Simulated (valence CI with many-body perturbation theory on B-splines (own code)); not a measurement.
Hs³⁵⁺ in brief

Method: configuration interaction combined with many-body perturbation theory (CI+MBPT): five valence electrons over a frozen Dirac-Fock core [Xe] 4f14, radial functions for each j: 7 s, 7 p, 8 d, 6 f, 4 g, 1 h, with the one-electron correlation potential Σ1 (screened to all orders), the two-electron term Σ2, the three-electron term Σ3, Breit, model QED; selected single and double excitations, second order for the rest, scaled by the run's own slope (own B-spline code, finite nucleus).

No measured spectrum was set against this ion. As an estimate, large intervals hold to a few tenths of a per cent, small ones and those within an open d or f shell to about a per cent. Excitations out of the core, of the other parity, are not computed and may begin above about 120 eV (a cautious bound); beyond it only levels of the ground parity were kept, without lifetimes.

Levels are named by their leading jj configuration (3d3/2^4 stands for four electrons in 3d with j = 3/2), which in mixed levels can hold well under half, so a name can repeat and another be missing.

Rates and lifetimes use the calculated energies. Strong lines usually hold to 10 to 20 %, long lifetimes can be off by a factor of two.

(1) What is the ground level?

(2) How well does LS coupling describe the low levels?

(3) What is the ionisation energy?

Results:

(1) (5d3/2^4 5d5/2) J=5/2, composition 27 % 5d5 2D + 23 % 5d5 4P + 19 % 5d5 2F, g = 1.251.

(2) Among the lowest 20 levels the leading LS term, summed over configurations, holds 49 % on average. For single configurations the figures are 49 % in LS and 98 % in jj coupling. Terms mix most in the J = 5/2 level at 0.00 eV, where the leading one holds 27 %.

(3) 1181 eV; NIST lists 1180 ± 5 eV (theoretical).

The run behind this took 12 min on one thread of Intel Xeon at 2.3 GHz. The host was shared, so the time is rough.
